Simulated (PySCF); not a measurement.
Here is a job for PySCF.
```python
from pyscf import gto, scf, dft

mol = gto.Mole()
mol.atom = '''
    C     0.03831317    0.37748676   -0.00198934
    C     1.23935301   -0.08688495   -0.03729312
    F    -1.07331666   -0.38169762    0.03330233
    H    -0.24782299    1.43729641    0.00433304
    H     2.24167587    0.25437132   -0.06835927
'''
mol.basis = 'aug-cc-pvdz'
mol.spin = 1
mol.verbose = 4
mol.build()

mf = dft.UKS(mol)
mf.xc = 'm062x'
mf = mf.density_fit(auxbasis='def2-universal-jkfit')
mf.kernel()
```

Question: What does this run give for the number of basis functions, <S^2>, HOMO energy, nuclear repulsion energy?

Answer: 
* **number of basis functions**: 87
* **<S^2>**: 0.764
* **HOMO energy**: -9.01 eV
* **nuclear repulsion energy**: 61.0652 Eh

These values belong to the state on which the SCF converged, which isn't shown to be the lowest.
